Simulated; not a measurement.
Hs, configuration [Rn] 5f14 6d6 7d2 (not the ground configuration). Method: scalar-relativistic Kohn-Sham, RPBE, spin-polarised, spherical densities, finite nucleus; open shells are filled with parallel spins first (spin-orbit coupling, left out, can overturn this in heavy ions); Fermi nuclear charge, rms radius 5.97 fm (estimated from 0.836 A^(1/3) + 0.57 fm); computed with a radial shooting solver on a logarithmic mesh with Libxc functionals.

Unscreened Slater integrals over Kohn-Sham orbitals (hartree). They are taken over the spin-up orbitals. Empty in this configuration: 7s.

integral       value
F0(7d,7d)    0.12289
F2(7d,7d)   0.068517
F4(7d,7d)   0.046265
F0(7d,6d)    0.15547
F2(7d,6d)   0.023159
F4(7d,6d)  0.0083214
G0(7d,6d)  0.0041820
G2(7d,6d)  0.0052229
G4(7d,6d)  0.0042107
F0(7d,5f)    0.15952
F2(7d,5f)  0.0084246
F4(7d,5f)  0.0029938
G1(7d,5f)  0.0020592
G3(7d,5f)  0.0018852
G5(7d,5f)  0.0015300
F0(7d,6p)    0.15788
F2(7d,6p)   0.014957
G1(7d,6p)  0.0076768
G3(7d,6p)  0.0051685
F0(7d,7s)    0.15324
G2(7d,7s)  0.0058242
F0(6d,6d)    0.47213
F2(6d,6d)    0.25133
F4(6d,6d)    0.16772
F0(6d,5f)    0.59219
F2(6d,5f)    0.17225
F4(6d,5f)   0.085214
G1(6d,5f)   0.064560
G3(6d,5f)   0.055394
G5(6d,5f)   0.043885
F0(6d,6p)    0.54771
F2(6d,6p)    0.26389
G1(6d,6p)    0.29164
G3(6d,6p)    0.18326
F0(6d,7s)    0.39772
G2(6d,7s)    0.14793
F0(5f,5f)     1.1253
F2(5f,5f)    0.56944
F4(5f,5f)    0.37754
F6(5f,5f)    0.27967
F0(5f,6p)    0.81085
F2(5f,6p)    0.33096
G2(5f,6p)    0.17236
G4(5f,6p)    0.13428
F0(5f,7s)    0.45536
G3(5f,7s)   0.021646
F0(6p,6p)    0.69349
F2(6p,6p)    0.38014
F0(6p,7s)    0.43252
G1(6p,7s)   0.052208
F0(7s,7s)    0.35815

Derived for the open shells (J is the average intra-shell exchange parameter used in DFT+U). 6d: Racah B = F2/49 - 5 F4/441 = 0.003228 hartree, C = 35 F4/441 = 0.01331 hartree, C/B = 4.12, F4/F2 = 0.667, J = (F2 + F4)/14 = 0.02993 hartree. 7d: Racah B = F2/49 - 5 F4/441 = 0.0008738 hartree, C = 35 F4/441 = 0.003672 hartree, C/B = 4.20, F4/F2 = 0.675, J = (F2 + F4)/14 = 0.008199 hartree.

Time and hardware: the calculation behind this needed 0.4 s of wall time on one thread (processor not recorded).
